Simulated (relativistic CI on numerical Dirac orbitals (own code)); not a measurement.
**Calculated levels, Cm87+**

Calculated at this level of theory: Dirac-Coulomb-Breit CI, separate exchange-only KLI orbitals for each configuration, a model potential for QED, unscaled Slater integrals (own radial code, finite nucleus).

Configuration list (outside the closed core 1s2): 2s²2p⁵, 2s2p⁶, 2s²2p⁴3s, 2s²2p⁴3p, 2p⁶3s, 2s²2p⁴3d, 2p⁶3p, 2p⁶3d, 2s2p⁵3s, 2s2p⁵3p, 2s2p⁵3d, 2s²2p⁴4s, 2s²2p⁴4p, 2s²2p⁴4d, 2s²2p⁴4f, 2s²2p³3s², 2s²2p³3s3p, 2s²2p⁴5s, 2s²2p³3s3d, 2s²2p⁴5p, 2s²2p³3p², 2s²2p⁴5d, 2s²2p⁴5f, 2s²2p⁴5g, 2s²2p³3p3d, 2s2p⁵4s, 2s2p⁵4p, 2s2p⁴3s², 2s²2p³3d², 2s2p⁵4d, 2s2p⁵4f, 2s2p⁴3s3p, 2s2p⁴3s3d, 2s2p⁴3p², 2s2p⁴3p3d, 2s2p⁵5s. Levels of other configurations are missing.

The lowest level is 2s²2p⁵ ²P°3/2, with 100 % of that term; Hund's rules for 2s²2p⁵ give ²P° with J = 3/2, in agreement.

```tsv
No.	Configuration	Term	J	E (10³ cm⁻¹)	%	Next component (%)	Landé g	Lifetime (s)
1	2s²2p⁵	²P°	3/2	0	100		1.272	
2	2s²2p⁵	²P°	1/2	39074	100		0.574	1.03e-12
3	2s2p⁶	²S	1/2	45036	100		1.911	3.24e-15
4	2s²2p⁴3s	⁴P	5/2	114011	67	33 ²D	1.413	6.57e-15
5	2s²2p⁴3s	²P	3/2	114143	56	33 ²D	1.136	1.10e-15
6	2s²2p⁴3s	²S	1/2	114803	66	23 ⁴P	1.966	2.19e-15
7	2s²2p⁴3p	²D°	5/2	115726	37	26 ⁴D°	1.146	1.19e-13
8	2s²2p⁴3p	⁴P°	3/2	115728	30	26 ²P°	1.405	3.05e-13
9	2s²2p⁴3p	²P°	1/2	116465	74	19 ⁴D°	0.629	1.52e-13
10	2s²2p⁴3p	⁴D°	7/2	126870	67	33 ²F°	1.289	3.87e-14
11	2s²2p⁴3p	²D°	5/2	126877	52	39 ⁴P°	1.286	3.90e-14
12	2s²2p⁴3p	²P°	1/2	126889	51	37 ²S°	1.238	3.95e-14
13	2s²2p⁴3p	²P°	3/2	127463	49	28 ²D°	1.284	2.92e-14
14	2s²2p⁴3p	²P°	3/2	127780	71	12 ⁴D°	1.303	3.94e-14
15	2s²2p⁴3d	²F	7/2	128510	39	29 ²G	1.061	6.16e-14
16	2s²2p⁴3d	⁴D	3/2	128525	31	31 ²D	1.158	8.97e-15
17	2s²2p⁴3d	⁴D	5/2	128531	31	29 ²F	1.104	2.35e-15
18	2s²2p⁴3d	⁴P	1/2	128580	53	24 ²P	1.720	7.89e-16
19	2s²2p⁴3d	²D	3/2	129280	70	17 ⁴F	0.788	5.61e-15
20	2s²2p⁴3d	⁴F	9/2	130880	67	33 ²G	1.220	1.54e-12
21	2s²2p⁴3d	²F	7/2	130884	50	40 ⁴D	1.215	6.00e-13
22	2s²2p⁴3d	²P	1/2	131050	64	21 ²S	1.100	4.53e-16
23	2s²2p⁴3d	²D	5/2	131311	53	20 ⁴P	1.196	1.92e-16
24	2s²2p⁴3d	²P	3/2	131319	47	32 ²D	1.189	1.69e-16
25	2s²2p⁴3d	²D	5/2	131779	70	10 ⁴D	1.175	3.51e-16
26	2s²2p⁴3s	⁴P	3/2	153320	88	10 ²P	1.629	1.34e-14
27	2s²2p⁴3s	²P	1/2	153432	67	33 ⁴P	1.275	1.28e-15
28	2s²2p⁴3s	²D	5/2	153459	67	33 ⁴P	1.268	6.46e-15
29	2s²2p⁴3s	²D	3/2	153547	65	34 ²P	0.911	1.45e-15
30	2s²2p⁴3p	⁴P°	1/2	154944	51	27 ⁴D°	1.728	5.23e-13
```

Energies count from the lowest computed level; ° marks odd parity; lifetimes are radiative, by E1, M1, E2, M2 decay to levels of this space only.

The mean weight of the leading LS term, summed over parents, in these 30 levels is 61 %, and that of the leading jj configuration (from the same eigenvectors) 100 %, so jj coupling describes them better and the LS labels are nominal.

At this charge energies of transitions that change n are usually good to better than 1 %, and those within a shell (Δn = 0) to a few per cent.

LS names give the leading component of a level, which can be under half, so a name can repeat, a term be missing and a line seem to break the LS rules.

The run behind this took 2.7 s (wall time) on one thread (processor not recorded).
